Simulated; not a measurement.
Species: neutral radium. Configuration: [Rn] 7s1 7p(1/2: 1, 3/2: 0) (not the ground configuration).

Method: Dirac Kohn-Sham, relativistic LDA (MacDonald-Vosko exchange, VWN5 correlation), spin-unpolarised, spherical densities, finite nucleus; Fermi nuclear charge, rms radius 5.7211 fm; computed with a radial shooting solver on a logarithmic mesh with Libxc functionals.

Energy parts (hartree):
total: -24968.6273
kinetic: 29739.6951
electron-nucleus: -63768.9870
Hartree: 9431.3023
exchange-correlation: -370.6377

Orbitals (lengths in bohr, moments of r in powers of bohr; <r^-3> diverges for s and p1/2; r(max) is where P^2 peaks):
orbital,occ.,eigenvalue (hartree),<r^-3>,<r^2>,r(max)
1s1/2,2,-3789.199,-,0.0002994,0.008836
2s1/2,2,-696.4876,-,0.004438,0.05216
2p1/2,2,-671.4798,-,0.003083,0.03761
2p3/2,4,-560.1750,29770,0.004251,0.04600
3s1/2,2,-172.8884,-,0.02866,0.1468
3p1/2,2,-161.3701,-,0.02583,0.1362
3p3/2,4,-136.0033,7247,0.03201,0.1529
3d3/2,4,-117.2132,1287,0.02413,0.1179
3d5/2,6,-111.9177,1017,0.02579,0.1224
4s1/2,2,-42.40848,-,0.1345,0.3276
4p1/2,2,-37.26051,-,0.1348,0.3238
4p3/2,4,-30.78888,1862,0.1637,0.3570
4d3/2,4,-22.42319,306.8,0.1652,0.3455
4d5/2,6,-21.21363,236.1,0.1747,0.3553
4f5/2,6,-10.20902,56.26,0.1749,0.3056
4f7/2,8,-9.90689,52.94,0.1799,0.3099
5s1/2,2,-8.86216,-,0.6028,0.6913
5p1/2,2,-6.93569,-,0.6651,0.7151
5p3/2,4,-5.50457,409.1,0.8133,0.7879
5d3/2,4,-2.69581,52.77,1.094,0.8686
5d5/2,6,-2.49167,39.96,1.165,0.8942
6s1/2,2,-1.31701,-,3.153,1.521
6p1/2,2,-0.80456,-,4.128,1.687
6p3/2,4,-0.59609,57.32,5.324,1.896
7s1/2,1,-0.14627,-,23.95,3.972
7p1/2,1,-0.06757,-,41.12,5.116
7p3/2,0,-0.05163,4.443,52.31,5.828

The highest occupied level is 7p1/2 at -1.839 eV. The electron density at the nucleus is 4.359e+06 e/bohr^3. The density falls to 0.001 e/bohr^3 at r = 5.55 bohr. Summed over all electrons, <r^2> = 124.0 bohr^2, which gives a Langevin (diamagnetic) susceptibility term of -98.2 x 10^-6 cm^3/mol.

The calculation behind this took 0.25 s (wall time) on one thread (processor not recorded).
